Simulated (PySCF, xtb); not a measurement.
Ga(OH)3(NH3) (GaH₆NO₃), SMILES N.[OH][Ga]([OH])[OH] (of its parts, which are bonded in the computed structure), neutral, multiplicity 1.

GFN2-xTB in xtb at its own geometry gives an orbital gap of 6.42 eV and a dipole moment of 4.46 D.

Geometry: B3LYP-D3(BJ)/def2-SVP. The structure was generated by enumeration; whether it is a known compound was not checked. The values are those of a single conformer.

Q: What does ωB97X/def2-TZVP run with PySCF give? (An estimate is asked for; the answer gives what the named calculation found.)

A: gap 12.34 eV (levels -10.40 and 1.94 eV), dipole 3.20 D.
